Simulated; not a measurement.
**Molecular dynamics of C$_{2}$H$_{6}$Cl$_{2}$Ga**

input.yaml

```yaml
crystal:
  periodic: [false, false, false]
  atoms:
    - { symbol: Ga, position_ang: [0.104442, 0.138406, 0.043817] }
    - { symbol: H, position_ang: [0.321548, 0.852246, 1.65869] }
    - { symbol: Cl, position_ang: [1.910115, -0.858131, -0.677896] }
    - { symbol: C, position_ang: [-1.640483, -0.024191, -0.908688] }
    - { symbol: H, position_ang: [-1.984929, -1.048197, -0.646574] }
    - { symbol: H, position_ang: [-2.341115, 0.688762, -0.428916] }
    - { symbol: C, position_ang: [-1.538092, 0.178296, -2.421618] }
    - { symbol: H, position_ang: [-2.522579, 0.01453, -2.909752] }
    - { symbol: H, position_ang: [-1.21377, 1.206218, -2.683656] }
    - { symbol: H, position_ang: [-0.818266, -0.524269, -2.888167] }
    - { symbol: Cl, position_ang: [-0.197372, -0.345266, 2.593058] }
magnetization:
  spin_polarized: true
  initial_magnetization: 1
basis:
  gaussian: { orbitals: def2-SVP }
hamiltonian:
  xc: pbe
md:
  timestep: 0.5
  n_steps: 200
  ensemble: nve
  temperature: 300.0
  initial_velocities: maxwell_boltzmann
  seed: 9317
```

Command:

```bash
$ dft run input.yaml --threads 4 --pin off --max-ram 5120MiB --backend cpu --events-out ev --progress --plain --runs-dir out
```

It starts at the highest image of a converged band, a first-order saddle point between two minima.

Output, in part (one step line in 7, the closing report, with atoms numbered from 0):

```
md step     0: t =     0.00 fs  T =   300.0 K  F+E_penalty+E_count = -79558.44864360 eV  E_kin = 0.349002 eV  conserved = -79558.09964160 eV  (33 SCF iters)
md step     7: t =     3.50 fs  T =   177.0 K  F+E_penalty+E_count = -79558.30413122 eV  E_kin = 0.205947 eV  conserved = -79558.09818431 eV  (33 SCF iters)
md step    14: t =     7.00 fs  T =   115.5 K  F+E_penalty+E_count = -79558.23303837 eV  E_kin = 0.134323 eV  conserved = -79558.09871539 eV  (34 SCF iters)
md step    21: t =    10.50 fs  T =   144.9 K  F+E_penalty+E_count = -79558.26782755 eV  E_kin = 0.168577 eV  conserved = -79558.09925078 eV  (33 SCF iters)
md step    28: t =    14.00 fs  T =   160.6 K  F+E_penalty+E_count = -79558.28505711 eV  E_kin = 0.186878 eV  conserved = -79558.09817926 eV  (33 SCF iters)
md step    35: t =    17.50 fs  T =   230.6 K  F+E_penalty+E_count = -79558.36748830 eV  E_kin = 0.268219 eV  conserved = -79558.09926938 eV  (33 SCF iters)
md step    42: t =    21.00 fs  T =   198.9 K  F+E_penalty+E_count = -79558.33041542 eV  E_kin = 0.231418 eV  conserved = -79558.09899783 eV  (34 SCF iters)
md step    49: t =    24.50 fs  T =   125.0 K  F+E_penalty+E_count = -79558.24351373 eV  E_kin = 0.145442 eV  conserved = -79558.09807204 eV  (34 SCF iters)
md step    56: t =    28.00 fs  T =   160.3 K  F+E_penalty+E_count = -79558.28555895 eV  E_kin = 0.186427 eV  conserved = -79558.09913157 eV  (34 SCF iters)
md step    63: t =    31.50 fs  T =   168.7 K  F+E_penalty+E_count = -79558.29473351 eV  E_kin = 0.196290 eV  conserved = -79558.09844328 eV  (33 SCF iters)
md step    70: t =    35.00 fs  T =   203.5 K  F+E_penalty+E_count = -79558.33514145 eV  E_kin = 0.236738 eV  conserved = -79558.09840306 eV  (34 SCF iters)
md step    77: t =    38.50 fs  T =   204.1 K  F+E_penalty+E_count = -79558.33646157 eV  E_kin = 0.237441 eV  conserved = -79558.09902032 eV  (33 SCF iters)
md step    84: t =    42.00 fs  T =   116.8 K  F+E_penalty+E_count = -79558.23397796 eV  E_kin = 0.135902 eV  conserved = -79558.09807560 eV  (34 SCF iters)
md step    91: t =    45.50 fs  T =   128.9 K  F+E_penalty+E_count = -79558.24834823 eV  E_kin = 0.149899 eV  conserved = -79558.09844956 eV  (34 SCF iters)
md step    98: t =    49.00 fs  T =   197.2 K  F+E_penalty+E_count = -79558.32817712 eV  E_kin = 0.229358 eV  conserved = -79558.09881870 eV  (34 SCF iters)
md step   105: t =    52.50 fs  T =   227.4 K  F+E_penalty+E_count = -79558.36285109 eV  E_kin = 0.264590 eV  conserved = -79558.09826148 eV  (34 SCF iters)
md step   112: t =    56.00 fs  T =   251.7 K  F+E_penalty+E_count = -79558.39183413 eV  E_kin = 0.292847 eV  conserved = -79558.09898714 eV  (33 SCF iters)
md step   119: t =    59.50 fs  T =   174.7 K  F+E_penalty+E_count = -79558.30181671 eV  E_kin = 0.203211 eV  conserved = -79558.09860547 eV  (34 SCF iters)
md step   126: t =    63.00 fs  T =   132.9 K  F+E_penalty+E_count = -79558.25283478 eV  E_kin = 0.154595 eV  conserved = -79558.09823969 eV  (34 SCF iters)
md step   133: t =    66.50 fs  T =   212.9 K  F+E_penalty+E_count = -79558.34678950 eV  E_kin = 0.247724 eV  conserved = -79558.09906523 eV  (33 SCF iters)
md step   140: t =    70.00 fs  T =   269.3 K  F+E_penalty+E_count = -79558.41199543 eV  E_kin = 0.313302 eV  conserved = -79558.09869301 eV  (33 SCF iters)
md step   147: t =    73.50 fs  T =   282.0 K  F+E_penalty+E_count = -79558.42682775 eV  E_kin = 0.328107 eV  conserved = -79558.09872078 eV  (34 SCF iters)
md step   154: t =    77.00 fs  T =   244.4 K  F+E_penalty+E_count = -79558.38343030 eV  E_kin = 0.284271 eV  conserved = -79558.09915974 eV  (33 SCF iters)
md step   161: t =    80.50 fs  T =   190.2 K  F+E_penalty+E_count = -79558.31961279 eV  E_kin = 0.221230 eV  conserved = -79558.09838279 eV  (34 SCF iters)
md step   168: t =    84.00 fs  T =   252.6 K  F+E_penalty+E_count = -79558.39257590 eV  E_kin = 0.293918 eV  conserved = -79558.09865817 eV  (34 SCF iters)
md step   175: t =    87.50 fs  T =   327.2 K  F+E_penalty+E_count = -79558.47983849 eV  E_kin = 0.380635 eV  conserved = -79558.09920377 eV  (33 SCF iters)
md step   182: t =    91.00 fs  T =   286.4 K  F+E_penalty+E_count = -79558.43167696 eV  E_kin = 0.333229 eV  conserved = -79558.09844822 eV  (33 SCF iters)
md step   189: t =    94.50 fs  T =   263.8 K  F+E_penalty+E_count = -79558.40557627 eV  E_kin = 0.306846 eV  conserved = -79558.09872977 eV  (33 SCF iters)
md step   196: t =    98.00 fs  T =   255.0 K  F+E_penalty+E_count = -79558.39545728 eV  E_kin = 0.296640 eV  conserved = -79558.09881777 eV  (33 SCF iters)
md step   200: t =   100.00 fs  T =   255.6 K  F+E_penalty+E_count = -79558.39606962 eV  E_kin = 0.297405 eV  conserved = -79558.09866447 eV  (32 SCF iters)
Total energy: -79558.39610990 eV, -2923.7171304212 hartree
Atom 0 at     0.242515     0.337583    -0.061806 Å, force     0.248736    -0.060127    -0.225678 eV/Å
Atom 1 at     0.247854     0.521312     2.344540 Å, force     0.179961     0.289605    -0.077301 eV/Å
Atom 2 at     1.945028    -0.936512    -0.732946 Å, force    -0.165369     0.034801    -0.001124 eV/Å
Atom 3 at    -1.659467     0.095928    -0.797695 Å, force     0.747488    -1.426535    -0.995640 eV/Å
Atom 4 at    -1.984259    -0.789580    -0.201502 Å, force    -0.130470     0.261567    -0.022027 eV/Å
Atom 5 at    -2.070847     0.991967    -0.385065 Å, force    -1.019369     1.112991     0.181215 eV/Å
Atom 6 at    -1.759720    -0.187471    -2.330424 Å, force     0.217882    -0.202616     1.032459 eV/Å
Atom 7 at    -2.800884    -0.229301    -2.753983 Å, force     0.402845     0.138400     0.325307 eV/Å
Atom 8 at    -1.123342     0.470208    -2.936962 Å, force    -0.107431     0.557482    -0.196635 eV/Å
Atom 9 at    -1.278525    -1.169341    -2.465170 Å, force    -0.179985    -0.376402    -0.245264 eV/Å
Atom 10 at    -0.409502    -0.535758     2.744685 Å, force    -0.194290    -0.329167     0.224687 eV/Å
Dipole moment:    -0.450271     0.283340     0.071313 e Å
```

All steps were run. The conserved energy stayed within 0.18 meV per atom of its start (net change 0.089 meV per atom), so the integration is sound. A run of 0.1 ps of so small a system gives no equilibrium averages.

Between its relaxed ends the band would form H2–Cl11 and break Ga1–H2, Ga1–Cl11. These pairs go: H2–Cl11 1.61 → 1.31 Å, Ga1–H2 1.78 → 2.41 Å, Ga1–Cl11 2.61 → 3.01 Å. In the last frame they stand as after the step (other bonds may differ from the relaxed reactants and products). It ends as C2H5ClGa + ClH. Pairs count as bonded within 1.25 times the sum of covalent radii (0.12 Å more for H–H).

Last frame:

```xyz
11
Properties=species:S:1:pos:R:3
Ga 0.242 0.338 -0.062
H 0.248 0.521 2.345
Cl 1.945 -0.936 -0.733
C -1.659 0.096 -0.798
H -1.984 -0.790 -0.202
H -2.071 0.992 -0.385
C -1.760 -0.188 -2.330
H -2.801 -0.229 -2.754
H -1.123 0.470 -2.937
H -1.278 -1.169 -2.465
Cl -0.409 -0.536 2.745
```

Time of the run: 7.1 min on 4 threads of Arm Neoverse V2, with other jobs on the host, peak memory 0.22 GiB.
